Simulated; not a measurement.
Reactions of C2H4BClO2 (`CC(=O)OBCl`).

Isolated molecules relaxed with PBE0-D4/def2-TZVP; ΔE leaves out vibrations. CBS: MP2 limit from def2 TZ/QZ plus the TZ coupled-cluster correction, frozen cores. This one scheme is used for every species, atoms too. Double bonds are as drawn, so ΔE can hold a change between cis and trans. Functionals use def2-TZVPP. Open shells (•) are unrestricted, without spin–orbit coupling. Spin–orbit coupling would lower the free atoms: a little for B, C, Cl, O. For Ge outer-core shells are correlated without core-valence functions, so the limit isn't a true one: a few kJ/mol of doubt a bond, and 10 to 20 or more in all where bonds break to atoms. Scalar relativity is left out up to krypton. One conformer a species, not always the lowest.

| reaction | B2PLYP (kJ/mol) | MP2/CBS(def2) (kJ/mol) |
| --- | --- | --- |
| `CC(=O)OBCl` + `B[SiH](N)F` → `N[SiH](F)BCl` + `BOC(C)=O` | -6 | -8 |
| `CC(=O)OBCl` → B• + 2 C• + Cl• + 4 H• + 2 O• | 4209 | 4368 |
| `CC(=O)OBCl` + `[BH2][AlH2]` → `[AlH2][BH]Cl` + `BOC(C)=O` | -5 | -7 |
| `CC(=O)OBCl` + `CCCC(C)=O` → `CCC(C(C)=O)C(C)=O` + `OBCl` | 8 | -8 |
| `CC(=O)OBCl` + `C=C/C=C/C` → `C/C=C\BCl` + `C=COC(C)=O` | 136 | 141 |
| `CC(=O)OBCl` + `C[CH2][Ge][OH]` → `CB(Cl)OC(C)=O` + `[CH3][Ge][OH]` | -61 | -61 |
| `CC(=O)OBCl` → `O/C=C/B(O)Cl` | -2 | -13 |

Task: Give the CCSD(T)/CBS values in the same order. (Best estimate.)

Result: The calculation gave: -8, 4231, -6, -3, 137, -60, -9 kJ/mol.

Largest T1 diagnostic: 0.015, for `BOC(C)=O`.

Wall-clock times of runs on species here (5 to 21 atoms): PBE0-D4/def2-TZVPP single point (16 runs), 0.65 to 16 s each on 2 to 5 threads, plus one NVIDIA H100 GPU for 3 of the runs; PBE0-D4/def2-TZVP vibrational analysis (11 runs), 16 s to 3.3 min each on 2 to 4 threads. They ran on various AMD EPYC, Arm Neoverse and Intel Xeon processors (where recorded). Some hosts and some GPUs were shared, so the times are rough. The program was a development build.
